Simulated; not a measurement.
`FC(F)[SiH2][SiH3]` + `[OH][AlH][CH2]F` → `F[CH2][AlH][O][SiH3]` + `FC(F)[SiH3]`  (cleavage of the Si–Si bond)

Calculated with an electronic-structure code (gas phase, PBE0-D4/def2-TZVP geometries, no zero-point term in ΔE). CBS: MP2 limit from def2 TZ/QZ plus the TZ coupled-cluster correction, frozen cores. Functionals use def2-TZVPP. B3LYP here is the variant with VWN-RPA as its local correlation; programs differ in this. Each species was taken in one conformer, which may not be the lowest.

```csv
level,ΔE (eV)
PBE-D4,-0.78
B3LYP-D4,-1.06
ωB97X-V,-1.04
PBE0,-0.89
SCS-MP2/def2-TZVPP,-1.20
CCSD/def2-TZVPP,-1.11
MP2/def2-QZVPP,-1.15
SCS-MP2/def2-QZVPP,-1.21
```

(1) What does CCSD(T)/CBS give? (Best estimate.)

Largest T1 diagnostic among the species: 0.013.

Results:

(1) Computed: -1.06 eV. The listed levels differ from it by 0.28, 0.00, 0.02, 0.17, -0.14, -0.05, -0.09, -0.15 eV.

In def2-TZVPP, CCSD(T) changes the Hartree–Fock value by +0.31 eV (the triples alone add +0.04 eV) and MP2 changes it by +0.24 eV. From PBE to PBE0 (25 % exact exchange), in def2-TZVPP and without D4, ΔE moves by −0.10 eV.

CCSD(T)/CBS has its own doubt, a few kJ/mol and more with outer-core shells, so smaller differences from it don't rank the levels.

Wall times of runs on species here (8 to 11 atoms): PBE-D4/def2-TZVPP single point (4 runs), 1.9 to 2.8 s each; CCSD(T)/def2-TZVPP single point (4 runs), 49 s to 3 min each. They ran on 2 to 4 threads of AMD EPYC 7B13 or Arm Neoverse V1. The hosts were shared, so the times are rough. The program was a development build.
